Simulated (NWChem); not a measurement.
System: C₅H₄O; SMILES C#C[C@@H]1C=CO1

NWChem input:

```
start job
memory heap 200 mb stack 900 mb global 1100 mb
geometry units angstroms noautoz
  C      0.022612    -2.495149    -0.325586
  C      0.014364    -1.351272     0.069917
  C     -0.025026     0.007355     0.578652
  C     -1.055022     0.972640     0.026627
  C     -0.009557     1.672382    -0.432831
  O      1.010175     0.869024     0.003624
  H      0.035317    -3.507380    -0.686360
  H      0.078568     0.019015     1.677069
  H     -2.138805     1.029513     0.025786
  H      0.200031     2.596469    -0.976139
end
basis spherical
  * library def2-tzvp
end
dft
  xc hfexch
  iterations 150
  semidirect filesize 400000000
  mulliken
end
task dft energy
```

NWChem printed, in part:

```
             Northwest Computational Chemistry Package (NWChem) 7.3.0
             --------------------------------------------------------

 C1  symmetry detected

                             Geometry "geometry" -> ""
                             -------------------------

 Output coordinates in angstroms (scale by  1.889725989 to convert to a.u.)

  No.       Tag          Charge          X              Y              Z
 ---- ---------------- ---------- -------------- -------------- --------------
    1 C                    6.0000     0.01108783    -2.49401908    -0.31095467
    2 C                    6.0000     0.00205539    -1.34944754     0.08251659
    3 C                    6.0000    -0.03929857     0.01032259     0.58803144
    4 C                    6.0000    -1.04582979     0.98342437     0.00719901
    5 C                    6.0000     0.01752423     1.67344779    -0.42510122
    6 O                    8.0000     1.01827851     0.86215940     0.03969164
    7 H                    1.0000     0.02477379    -3.50692901    -0.66978203
    8 H                    1.0000     0.03493749     0.02295223     1.68881166
    9 H                    1.0000    -2.12867424     1.04953739    -0.02276421
   10 H                    1.0000     0.24950028     2.59479543    -0.96394549

 Effective nuclear repulsion energy (a.u.)     197.5574144432

  xc_inp: hfexch multiplicative factor not found.

                                 NWChem DFT Module
                                 -----------------

 Summary of "ao basis" -> "ao basis" (spherical)
 ------------------------------------------------------------------------------
       Tag                 Description            Shells   Functions and Types
 ---------------- ------------------------------  ------  ---------------------
 C                         def2-tzvp                11       31   5s3p2d1f
 O                         def2-tzvp                11       31   5s3p2d1f
 H                         def2-tzvp                 4        6   3s1p

            General Information
            -------------------
          SCF calculation type: DFT
          Wavefunction type:  closed shell.
          No. of atoms     :    10
          No. of electrons :    42
           Alpha electrons :    21
            Beta electrons :    21
          Charge           :     0
          Spin multiplicity:     1
          Use of symmetry is: off; symmetry adaption is: off
          Maximum number of iterations: 150
          AO basis - number of functions:   210
                     number of shells:    82
          Convergence on energy requested:  1.00D-06
          Convergence on density requested:  1.00D-05
          Convergence on gradient requested:  5.00D-04

              XC Information
              --------------
                     Hartree-Fock (Exact) Exchange  1.000

      Superposition of Atomic Density Guess
      -------------------------------------

 Sum of atomic energies:        -265.14018505

      Non-variational initial energy
      ------------------------------

 Total energy =    -268.638846
 1-e energy   =    -748.945597
 2-e energy   =     282.749336
 HOMO         =      -0.268658
 LUMO         =       0.007231

------------------------------------------------------------
EAF file 0: "./job.aoints.0" size=1106771968 bytes
------------------------------------------------------------
               write      read    awrite     aread      wait
               -----      ----    ------     -----      ----
     calls:     2111         0         0         0         0
   data(b): 1.11e+09  0.00e+00  0.00e+00  0.00e+00
   time(s): 0.00e+00  0.00e+00  0.00e+00  0.00e+00  0.00e+00
rate(mb/s): 0.00e+00  0.00e+00
------------------------------------------------------------

     ---------------------------------------------
      Total Density - Mulliken Population Analysis
     ---------------------------------------------

    Atom       Charge   Shell Charges
 -----------   ------   -------------------------------------------------------
    1 C    6     6.28   0.86  1.12  0.60  0.49  0.09  1.21  1.44  0.45  0.01  0.00  0.01
    2 C    6     6.02   0.86  1.12  0.61  0.51  0.14  1.20  1.22  0.26  0.02  0.07  0.01
    3 C    6     5.79   0.86  1.12  0.52  0.60  0.16  1.02  1.12  0.22  0.03  0.14  0.01
    4 C    6     6.42   0.86  1.12  0.57  0.62  0.12  1.26  1.39  0.41  0.02  0.04  0.01
    5 C    6     5.72   0.86  1.12  0.56  0.56  0.10  1.06  1.07  0.28  0.03  0.07  0.01
    6 O    8     8.51   0.79  1.18  0.59  0.96  0.26  1.91  2.10  0.68  0.00  0.03  0.00
    7 H    1     0.74   0.21  0.41  0.09  0.02
    8 H    1     0.86   0.24  0.46  0.14  0.02
    9 H    1     0.82   0.23  0.44  0.13  0.02
   10 H    1     0.84   0.24  0.45  0.13  0.02

   convergence    iter        energy       DeltaE   RMS-Dens  Diis-err
 ---------------- ----- ----------------- --------- --------- ---------
 d= 0,ls=0.0,diis     1   -266.3869755468 -4.64D+02  5.26D-03  6.01D-01
 d= 0,ls=0.0,diis     2   -266.4634176403 -7.64D-02  1.17D-03  1.26D-01
 d= 0,ls=0.0,diis     3   -266.4757286948 -1.23D-02  6.70D-04  1.45D-02
 d= 0,ls=0.0,diis     4   -266.4775211777 -1.79D-03  1.52D-04  1.06D-03
 d= 0,ls=0.0,diis     5   -266.4776651325 -1.44D-04  6.59D-05  8.26D-05
  Resetting Diis
 d= 0,ls=0.0,diis     6   -266.4776805032 -1.54D-05  2.29D-05  8.86D-06
 d= 0,ls=0.0,diis     7   -266.4776830405 -2.54D-06  1.20D-05  1.99D-06
 d= 0,ls=0.0,diis     8   -266.4776834962 -4.56D-07  3.09D-06  9.35D-07

         Total DFT energy =     -266.477683496215
      One electron energy =     -752.645640973625
           Coulomb energy =      324.118950251553
    Exchange-Corr. energy =      -35.508407217389
 Nuclear repulsion energy =      197.557414443246

 Numeric. integr. density =        0.000000000000

                       DFT Final Molecular Orbital Analysis
                       ------------------------------------

[...]
```

Level: Hartree-Fock/def2-TZVP. The geometry was optimised at PBE0/def2-SVP.
